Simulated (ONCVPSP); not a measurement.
**Building the ONCV potential for lutetium (Lu) (PBEsol, scalar-relativistic).**

Input for ONCVPSP 4.0.1:

```
# ATOM AND REFERENCE CONFIGURATION
# atsym  z   nc   nv     iexc    psfile
  Lu 71.00   10    4  -116133      upf
#
#   n    l    f
    1    0    2.00
    2    0    2.00
    2    1    6.00
    3    0    2.00
    3    1    6.00
    3    2   10.00
    4    0    2.00
    4    1    6.00
    4    2   10.00
    5    0    2.00
    4    3   13.50
    5    1    6.00
    5    2    1.50
    6    0    2.00
#
# PSEUDOPOTENTIAL AND OPTIMIZATION
# lmax
    3
#
#   l,   rc,      ep,       ncon, nbas, qcut
    0    2.40    0.00    4    7    2.70
    1    1.70    0.00    4    7    7.70
    2    2.55    0.00    4    9    5.30
    3    1.20    0.00    4    9   12.60
#
# LOCAL POTENTIAL
# lloc, lpopt,  rc(5),   dvloc0
    3    5    1.20    0.00
#
# VANDERBILT-KLEINMAN-BYLANDER PROJECTORs
# l, nproj, debl
    0    2    3.60
    1    1    2.80
    2    2    1.40
    3    0    1.30
#
# MODEL CORE CHARGE
# icmod, fcfact, rcfact
    0    0.00    0.00
#
# LOG DERIVATIVE ANALYSIS
# epsh1, epsh2, depsh
   -3.00    5.00    0.02
#
# OUTPUT GRID
# rlmax, drl
    6.00    0.01
#
# TEST CONFIGURATIONS
# ncnf
    4
# nvcnf
#   n    l    f
    4
    4    3   14.00
    5    1    6.00
    5    2    1.00
    6    0    2.00
#
    4
    4    3   14.00
    5    1    6.00
    5    2    1.00
    6    0    1.00
#
    4
    4    3   14.00
    5    1    6.00
    5    2    1.00
    6    0    0.00
#
    5
    4    3   14.00
    5    1    6.00
    5    2    1.00
    6    0    1.00
    6    1    1.00
#
```

Command:

```bash
oncvpsp.x < Lu.dat > Lu.out
```

The program printed (shortened: citation, most of the input echo, consistency checks and plot data are left out):

```
ONCVPSP  (Optimized Norm-Conservinng Vanderbilt PSeudopotential)
scalar-relativistic version 4.0.1

#   n    l    f        energy (Ha)
    1    0    2.00    -2.3235133E+03
    2    0    2.00    -3.9564948E+02
    2    1    6.00    -3.4810225E+02
    3    0    2.00    -8.9782929E+01
    3    1    6.00    -7.5517864E+01
    3    2   10.00    -5.8391119E+01
    4    0    2.00    -1.7984295E+01
    4    1    6.00    -1.3300421E+01
    4    2   10.00    -7.1935009E+00
    5    0    2.00    -2.3214116E+00
    4    3   13.50    -4.8362177E-01
    5    1    6.00    -1.2241982E+00
    5    2    1.50    -8.4719446E-02
    6    0    2.00    -1.7920930E-01

Reference configufation results
  iterations    36
  all-electron total energy (Ha)   -1.45587101D+04

Begin loop to  construct optimized pseudo wave functions
and semi-local pseudopoentials for all angular momenta

   Wellstate for l =  0  n =  9
     eigenvalue =   3.4208
     asymptotic potential =   3.9208
     half-point radius =  4.6111

Calculating optimized projector #   1

 for l=   0

    Fraction of norm inside rc  0.166830
    Optimizing pswf for qcut=   2.70 a_B^-1,  ecut=   3.64 Ha

optimize: ERROR ps0norm > uunorm, code will stop
```

The run stopped because the continuity conditions at rc already need more norm inside rc than the all-electron wave has, so norm conservation cannot be met.

The run took about 0.92 s on one core of a shared server CPU.
